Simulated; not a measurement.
Reactions of GeH3IO (`[OH][GeH2][I]`).

Isolated molecules relaxed with PBE0-D4/def2-TZVP; ΔE leaves out vibrations. CCSD(T)/CBS is the MP2 limit (def2-TZVPP, def2-QZVPP) plus CCSD(T) − MP2 in def2-TZVPP, frozen cores. This one scheme is used for every species. def2 core potentials past Kr. For Ge, I, Se outer-core shells are correlated without core-valence functions, which leaves a few kJ/mol of doubt a bond. Scalar relativity is left out up to krypton. One conformer a species, not always the lowest.

Question: Order these by ΔE at CCSD(T)/CBS, lowest first. (An estimate is asked.)
A. `[OH][GeH2][I]` + `O[SiH2]O` → `O[SiH2][O][GeH2][OH]` + HI
B. `[OH][GeH2][I]` + `C=C(Cl)I` → `[I][GeH2][I]` + `C=C(O)Cl`
C. `[OH][GeH2][I]` + `N[SiH3]` → `[OH][GeH2][NH][SiH3]` + HI
D. `[OH][GeH2][I]` + `CS[SiH3]` → `C[S][GeH2][OH]` + `[SiH3]I`
E. `[OH][GeH2][I]` + `C=C[Si@@H](O)[Si@@H](O)F` → `C=C[SiH](O)[GeH2][OH]` + `O[SiH](F)I`
F. `[OH][GeH2][I]` + `CBC=S` → `[CH3][GeH2][I]` + `OBC=S`
G. `[OH][GeH2][I]` + `C[SeH]` → `C[Se][GeH2][OH]` + HI
H. `[OH][GeH2][I]` + `CO[SiH](C)O` → `CO[SiH](O)[GeH2][OH]` + `CI`

Answer: F (-99.3 kJ/mol), B (-42.5 kJ/mol), E (-30.3 kJ/mol), D (+8.7 kJ/mol), G (+21.6 kJ/mol), A (+34.1 kJ/mol), C (+58.8 kJ/mol), H (+132.8 kJ/mol).

Largest T1 diagnostic: 0.019, for `CBC=S`.

Wall-clock times of runs on species here (2 to 14 atoms): PBE0-D4/def2-TZVPP single point (23 runs), 0.35 to 13 s each on 2 to 4 threads, plus one NVIDIA H100 GPU for 4 of the runs; CCSD(T)/def2-QZVPP single point (3 runs), 2.6 to 63 s each on 2 to 4 threads. They ran on various AMD EPYC, Arm Neoverse and Intel Xeon processors (where recorded). Some hosts and some GPUs were shared, and the program was a development build.
